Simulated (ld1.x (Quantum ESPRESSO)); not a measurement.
# PBE PAW dataset for Cs, scalar-relativistic all-electron reference.

ld1.x (Quantum ESPRESSO) 7.5 input, shortened:

```
&input
   title='Cs', zed=55., rel=1, dft='PBE', iswitch=3,
   config='[Xe] 5d0 6s1 6p0'
 /
 &inputp
   pseudotype=3, lpaw=.true., tm=.true., lloc=-1, rcloc=2.40,
   nlcc=.true., new_core_ps=.true.,
   which_augfun='PSQ', rmatch_augfun_nc=.true.
 /
6
5S  1  0   2.00   0.00  2.25  2.60  0.0
6S  2  0   1.00   0.00  2.25  2.60  0.0
5P  2  1   6.00   0.00  2.75  3.15  0.0
6P  3  1   0.00   0.00  2.75  3.15  0.0
5D  3  2   0.00   0.00  3.15  4.25  0.0
5D  3  2   0.00   0.95  3.15  4.25  0.0
 &test
   configts(1)='5s2 5p6 5d0 6s1 6p0'
 /
```

**Question.** Does the generator finish with these settings?

**Answer.** No. ld1.x (Quantum ESPRESSO) 7.5 stopped with "new_paw_hamiltonian: negative rho": the spherical valence density built from the smooth waves and the augmentation charge turned negative at some radius.

Run time: the calculation behind this lasted 0.19 s of wall time on one thread (processor not recorded).
